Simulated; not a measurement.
Exchange energies: the exact (Fock) value of the Kohn-Sham orbitals and density-functional approximations, as 100 (|E| - |E exact|)/|E exact|, negative where the magnitude is too small. Species: Fm82+ [Ar]; Ca2+ [Ar]; He [He]; Li [He] 2s1; Og [Rn] 5f14 6d10 7s2 7p6. Calculated with a radial shooting solver on a logarithmic mesh with Libxc functionals: non-relativistic Kohn-Sham, exchange-only PBE, spin-polarised, spherical densities, point nucleus. Every spin shell is full or empty, so the densities are truly spherical. Functionals are evaluated on that one density, not self-consistently.

functional,Fm82+,Ca2+,He,Li,Og
exact (hartree),-221.963,-34.9157,-1.00853,-1.76643,-645.688
LDA,-6.28,-7.43,-13.57,-13.49,-3.22
PBE,-0.33,-0.56,-0.68,-1.05,-0.36
PBEsol,-2.71,-3.32,-5.24,-5.49,-1.57
PW86,+0.29,+0.36,+1.27,+0.75,-0.54
AM05,-5.56,-6.58,-10.30,-10.44,-3.09
SOGGA,-2.75,-3.35,-5.45,-5.67,-1.57
B86b,+0.21,+0.03,+0.29,-0.13,-0.07
G96,+0.53,+0.10,+0.70,+0.07,+0.45
EV93,+0.56,+0.83,+5.54,+4.95,-0.63
APBE,+0.61,+0.51,+0.97,+0.55,+0.14
TPSS,+0.14,+0.14,+0.74,+0.49,-0.54
revTPSS,-0.66,-0.57,+0.65,+0.36,-0.90
SCAN,+0.28,+0.30,+0.75,+0.18,-0.09
MVS,-0.14,-0.18,+0.82,+0.14,-0.02

Cost: 5 timed runs behind this took 0.12 to 0.53 s of wall time each (median 0.16 s), on one thread (processor not recorded).
